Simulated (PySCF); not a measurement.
Be(F)(SeH) (BeFHSe), SMILES [F][Be][SeH]. Heavy atoms are numbered as in [Be:1]([F:2])[SeH:3]. Hydrogens are named by the atom that carries them.

Geometry: r2SCAN-D4/def2-TZVP. Other conformers were not sampled.

Calculation: CAM-B3LYP/def2-TZVPD (PySCF).

Mulliken values depend strongly on the basis, most of all with diffuse functions as here. Atomic charges (e), one atom of each kind:

| atom | meta-Löwdin | Mulliken | IAO |
|---|---|---|---|
| Be1 | 1.36 | 0.11 | 1.52 |
| F2 | -0.81 | -0.06 | -0.87 |
| Se3 (SeH) | -0.63 | -0.16 | -0.70 |
| H on Se3 | 0.07 | 0.11 | 0.06 |
